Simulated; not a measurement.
Question: Coulomb parameter of the 3d shell of the iron ion Fe+ in the model configuration [Ar] 3d4 4s1 4p2, as a second difference U = [E(n + 0.5) + E(n - 0.5) - 2 E(n)] / (0.5)^2 with all orbitals relaxed. "Bare": the charge of the atom changes with n. "Screened": the 4p shell takes up the change at fixed total charge, which measures U(3d,3d) + U(4p,4p) - 2 U(3d,4p). All-electron calculation, scalar-relativistic Kohn-Sham, LDA (Slater exchange, Perdew-Wang correlation), spin-unpolarised, spherical densities, finite nucleus; Fermi nuclear charge, rms radius 3.7377 fm. Program: a radial shooting solver on a logarithmic mesh with Libxc functionals. Estimate both.

Answer: U(bare) = 16.793 eV, U(screened by 4p) = 6.437 eV, against the Slater integral F0(3d,3d) = 26.280 eV with frozen orbitals.

Timing: 5 timed runs behind this took 0.1 to 0.11 s of wall time each (median 0.11 s), on one thread (processor not recorded).
